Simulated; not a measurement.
The gradient vanishes at this geometry of [NbF4]+.

```xyz
5

Nb     0.0001     0.0001     0.0001
F      1.1732     0.8443    -1.0609
F      0.8787    -1.1148     1.0953
F     -1.1503    -0.9360    -1.0072
F     -0.9017     1.2064     0.9728
```
Charge +1, spin multiplicity 1.

Problem. Is this stationary point a minimum or a saddle point for r2SCAN/def2-TZVP with def2 ECPs, unrestricted as run? Give the evidence from the Hessian.

Solution. Minimum. Vibrational wavenumbers (cm⁻¹): 194, 194, 196, 196, 196, 789 (the lowest ones). No other multiplicity that converged ends lower. At this point <S²> = 0.00. Spin–orbit coupling is left out, which matters for heavy atoms.
